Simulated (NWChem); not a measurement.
System: C3H4F2O; SMILES OC1[C@@H](F)[C@@H]1F

```xyz
10

O      1.4128    -1.2625     0.1775
C      0.7622    -0.2047    -0.4428
C     -0.7565    -0.2207    -0.4406
F     -1.4175    -1.2308     0.1896
C     -0.0268     0.7860     0.3944
F     -0.0634     2.1105     0.0536
H      2.2308    -0.9091     0.5741
H      1.2099     0.2008    -1.3750
H     -1.2616     0.1325    -1.3577
H     -0.0264     0.5951     1.4835
```
Atoms are numbered in this order, from 1.

All runs: NWChem. All runs use the structure optimised with PBE-D3(BJ)/def2-SVP.

For level BHandHLYP/def2-SVP:

```
Item                         Result
---------------------------  ------
highest occupied level (eV)   -9.25
orbital gap (eV)              11.29
dipole (D)                     1.98
```

What are these values for level N12/def2-SVP?


| Item | Result |
|---|---|
| highest occupied level (eV) | -6.08 |
| orbital gap (eV) | 6.18 |
| dipole (D) | 1.85 |
